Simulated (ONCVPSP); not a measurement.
# What the settings do to the ONCV potential of Fr

Base potential:

Fr, optimised norm-conserving Vanderbilt (ONCV), made with ONCVPSP 4.0.1 (PBE, scalar-relativistic). Core [Xe] 4f14 5d10, reference 6s2 6p6 7s1. Waves: 6s+7s: rc 3.45 bohr, ncon 3, nbas 7, qcut 4 1/bohr, 2 projectors; 6p: rc 2.65 bohr, ncon 4, nbas 7, qcut 6.2 1/bohr, 2 projectors, debl 2.4 Ha; d scattering state at 0.44 Ha: rc 3.60 bohr, ncon 4, nbas 8, qcut 2.9 1/bohr, 2 projectors, debl 2.2 Ha. Local part: polynomial inside 1.95 bohr (lpopt 3, dvloc0 0 Ha). Core correction: none.

In the d channel the program set the typed energies aside and used 0.050, 2.250 Ha.

All-electron outer shells of the reference configuration (PBE, scalar-relativistic, ld1.x):

```json
{"shell": "6s", "level (eV)": "-28.45", "outermost node (bohr)": "0.88", "outermost maximum (bohr)": "1.58"}
{"shell": "6p", "level (eV)": "-12.21", "outermost node (bohr)": "1.01", "outermost maximum (bohr)": "1.93"}
{"shell": "7s", "level (eV)": "-2.17", "outermost node (bohr)": "2.12", "outermost maximum (bohr)": "4.58"}
```

Cutoffs, loose and tight: the cutoffs (Ha) at which the residual kinetic energy of the hardest occupied pseudo-wave falls to 1 and 0.1 mHa per electron. They do not see the model core or the augmentation charge, which bear on the density cutoff. Test errors are all-electron minus pseudo excitation energies from the reference, over the configurations 6s2 6p6 7s0; 6s2 6p6 7s0.5; 6s2 6p6 7s0 7p1; 6s1 6p6 7s1. A dash means not determined; rows that change the core or the reference have their own tests.

| change | outcome | cutoff, loose | cutoff, tight | bound ghosts | GHOST(+) flags above zero | largest test error (meV) |
| --- | --- | --- | --- | --- | --- | --- |
| base | generated, projector energies reset by the program | 9.8 Ha | 12 Ha | none | s | -294 |
| s: rc 2.42 | generated, projector energies reset by the program | 9.8 Ha | 12 Ha | none | s | -75 |
| s: rc 3.12 | generated, projector energies reset by the program | 9.8 Ha | 12 Ha | none | none | -228 |
| s: rc 3.6 | generated, projector energies reset by the program | 9.8 Ha | 12 Ha | none | s | -316 |
| s: rc 3.78 | generated, projector energies reset by the program | 9.8 Ha | 12 Ha | none | s | -340 |
| s: rc 4.14 | generated, projector energies reset by the program | 9.8 Ha | 12 Ha | none | s | -389 |
| s: rc 4.6 | generated, projector energies reset by the program | 9.8 Ha | 12 Ha | none | none | -419 |
| s: rc 4.96 | generated, projector energies reset by the program | 9.8 Ha | 12 Ha | none | none | -408 |

Q: What comes out with this change to the base: s: rc 2.8?

A: outcome: generated, projector energies reset by the program; cutoff, loose: 9.8 Ha; cutoff, tight: 12 Ha; bound ghosts: none; GHOST(+) flags above zero: s; largest test error (meV): -154.

Reading the sweep of the s radius (base included, trends over the rows without a ghost): The loose cutoff stays near 9.8 Ha. The median size of the test errors (rows with all tests solved) stays near 0.3 meV.

Timing: 9 timed runs behind this took 3.7 to 4.7 s of wall time each (median 4 s), on one thread (processor not recorded).
